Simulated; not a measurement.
Reactions of `CS[SiH2][SiH2]S`.

Calculated with an electronic-structure code (gas phase, PBE0-D4/def2-TZVP geometries, no zero-point term in ΔE). CCSD(T)/CBS adds triple-zeta CCSD(T) − MP2 to the extrapolated MP2 energy (def2 sets, frozen cores). This one scheme is used for every species. Functionals use def2-TZVPP. For Ge outer-core shells are correlated without core-valence functions, which leaves a few kJ/mol of doubt a bond. Scalar relativity is left out up to krypton. Each species was taken in one conformer, which may not be the lowest.

```tsv
reaction	MP2/CBS(def2) (kcal/mol)	PBE-D4 (kcal/mol)	CCSD(T)/CBS(def2) (kcal/mol)
`CS[SiH2][SiH2]S` + `O[SiH2][SiH3]` → `[SiH3][SiH2]O[SiH2]S` + `CS[SiH3]`	-27.5	-20.1	-26.8
`CS[SiH2][SiH2]S` + CH₃OH → `CO[SiH2]S` + `CS[SiH3]`	-21.6	-14.7	-20.8
`CS[SiH2][SiH2]S` + GeH₄ → `CS[SiH2][GeH3]` + `[SiH3]S`	-2.2	-0.1	-2.3
`CS[SiH2][SiH2]S` + `O[SiH3]` → `[SiH3]O[SiH2]S` + `CS[SiH3]`	-27.0	-19.6	-26.4
`CS[SiH2][SiH2]S` + H₂S → `CS[SiH2]S` + `[SiH3]S`	-15.2	-10.6	-13.7
```

Largest T1 diagnostic: 0.012, for `[SiH3][SiH2]O[SiH2]S`.

Wall-clock times of runs on species here: PBE0-D4/def2-TZVP vibrational analysis (11 runs), 2.9 s to 2.7 min each. They ran on 2 to 4 threads of various AMD EPYC, Arm Neoverse and Intel Xeon processors (where recorded), plus one NVIDIA H100 GPU for one of the runs. Some shared hosts and GPUs; development build.
